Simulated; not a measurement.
All-electron atom: the thulium ion Tm3+ in [Xe] 4f12 (the NIST ground configuration).

Calculated with a radial shooting solver on a logarithmic mesh with Libxc functionals: scalar-relativistic Kohn-Sham, AM05, spin-unpolarised, spherical densities, finite nucleus; Fermi nuclear charge, rms radius 5.2256 fm.

Energy parts (hartree):
total: -13556.2421
kinetic: 14728.7270
electron-nucleus: -33244.6723
Hartree: 5235.6737
exchange-correlation: -275.9706

Orbitals (lengths in bohr, moments of r in powers of bohr; r(max) is where P^2 peaks):
orbital  occ.  eigenvalue (hartree)      <r>       <r^4>   r(max)
1s          2             -2177.734  0.02003   8.096e-07  0.01262
2s          2             -368.5093  0.08493   0.0001251  0.07194
2p          6             -325.6573  0.07544  0.00009552  0.05856
3s          2             -83.77935   0.2212    0.004708   0.2034
3p          6             -70.80018   0.2204    0.004981   0.2003
3d         10             -54.74330   0.1999    0.003893   0.1632
4s          2             -17.48066   0.4978      0.1139   0.4643
4p          6             -13.20914   0.5281      0.1509   0.4856
4d         10              -7.53290   0.5703      0.2329   0.5007
4f         12              -1.31706   0.7482       1.446   0.4921
5s          2              -3.08427    1.207       3.953    1.082
5p          6              -2.06880    1.409       7.715    1.232
5d          0              -0.91609    2.050       39.38    1.682
6s          0              -0.86827    2.930       131.0    2.677
6p          0              -0.64725    3.538       280.0    3.242

The highest occupied level is 4f at -35.839 eV. The density falls to 0.001 e/bohr^3 at r = 3.10 bohr.

The run behind this took 0.15 s on one thread (processor not recorded).
